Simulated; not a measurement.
Reactions of CH$_{6}$Cl$_{2}$Si$_{2}$ (`Cl[SiH2]C[SiH2]Cl`).

Gas-phase electronic energies from the program, PBE0-D4/def2-TZVP geometries. CCSD(T)/CBS adds triple-zeta CCSD(T) − MP2 to the extrapolated MP2 energy (def2 sets, frozen cores). This one scheme is used for every species. DFT in def2-TZVPP. B3LYP here is the variant with VWN-RPA as its local correlation; programs differ in this. def2 core potentials past Kr. For Br, I outer-core shells are correlated without core-valence functions, which leaves a few kJ/mol of doubt a bond. Scalar relativity is left out up to krypton. One conformer a species, not always the lowest. Close contacts that the SMILES don't draw, and that count in the energies: Cl···B 2.28 Å in `B[SiH2][SiH2]Cl`.

```json
{"reaction": "`Cl[SiH2]C[SiH2]Cl` + `B[SiH2]B` → `B[SiH2][SiH2]Cl` + `BC[SiH2]Cl`", "CCSD(T)/CBS(def2) (kcal/mol)": "-5.1"}
{"reaction": "`Cl[SiH2]C[SiH2]Cl` + `CNC(N)[SiH3]` → `NC([SiH3])[SiH2]Cl` + `CNC[SiH2]Cl`", "CCSD(T)/CBS(def2) (kcal/mol)": "10.1"}
{"reaction": "`Cl[SiH2]C[SiH2]Cl` + `CN[SiH2]Cl` → `CN([SiH2]Cl)[SiH2]Cl` + `C[SiH2]Cl`", "CCSD(T)/CBS(def2) (kcal/mol)": "?"}
{"reaction": "`Cl[SiH2]C[SiH2]Cl` + `FCCI` → `Cl[SiH2]CI` + `FCC[SiH2]Cl`", "CCSD(T)/CBS(def2) (kcal/mol)": "?"}
{"reaction": "`Cl[SiH2]C[SiH2]Cl` + `CO[SiH](F)S` → `CO[SiH](F)S[SiH2]Cl` + `C[SiH2]Cl`", "CCSD(T)/CBS(def2) (kcal/mol)": "-14.9"}
{"reaction": "`Cl[SiH2]C[SiH2]Cl` + H₂O → `O[SiH2]C[SiH2]Cl` + HCl", "CCSD(T)/CBS(def2) (kcal/mol)": "2.3"}
{"reaction": "`Cl[SiH2]C[SiH2]Cl` + HBr → `Cl[SiH2]CBr` + `[SiH3]Cl`", "CCSD(T)/CBS(def2) (kcal/mol)": "18.4"}
{"reaction": "`Cl[SiH2]C[SiH2]Cl` + `FB1CC1F` → `F[SiH2]C[SiH2]Cl` + `FB1CC1Cl`", "CCSD(T)/CBS(def2) (kcal/mol)": "?"}
{"reaction": "`Cl[SiH2]C[SiH2]Cl` + `BOC` → `BOC[SiH2]Cl` + `C[SiH2]Cl`", "CCSD(T)/CBS(def2) (kcal/mol)": "5.2"}
{"reaction": "`Cl[SiH2]C[SiH2]Cl` + `C=C=N` → `C=C=N[SiH2]Cl` + `C[SiH2]Cl`", "CCSD(T)/CBS(def2) (kcal/mol)": "-14.9"}
```

(1) Fill in the missing values. (Best estimate.)

Largest T1 diagnostic: 0.015, for `B[SiH2]B`.

## Answers

(1) The program gave: `Cl[SiH2]C[SiH2]Cl` + `CN[SiH2]Cl` → `CN([SiH2]Cl)[SiH2]Cl` + `C[SiH2]Cl`: -14.2 kcal/mol; `Cl[SiH2]C[SiH2]Cl` + `FCCI` → `Cl[SiH2]CI` + `FCC[SiH2]Cl`: +4.1 kcal/mol; `Cl[SiH2]C[SiH2]Cl` + `FB1CC1F` → `F[SiH2]C[SiH2]Cl` + `FB1CC1Cl`: -18.1 kcal/mol.

Wall-clock times of runs on species here (2 to 15 atoms): PBE0-D4/def2-TZVPP single point (28 runs), 0.2 to 13 s each on 2 to 4 threads, plus one NVIDIA H100 GPU for 2 of the runs; PBE0-D4/def2-TZVP relaxation (28 runs), 0.65 s to 2.8 min each on 2 to 4 threads, plus one NVIDIA H100 GPU for 3 of the runs; CCSD(T)/def2-TZVPP single point (28 runs), 0.25 s to 17 min each on 2 to 4 threads, plus one NVIDIA H100 GPU for 3 of the runs; PBE0-D4/def2-TZVP vibrational analysis (18 runs), 0.8 s to 3.5 min each on 2 to 4 threads, plus one NVIDIA H100 GPU for one of the runs. They ran on various AMD EPYC, Arm Neoverse and Intel Xeon processors (where recorded). Some hosts and some GPUs were shared with other jobs. The program was a development build.
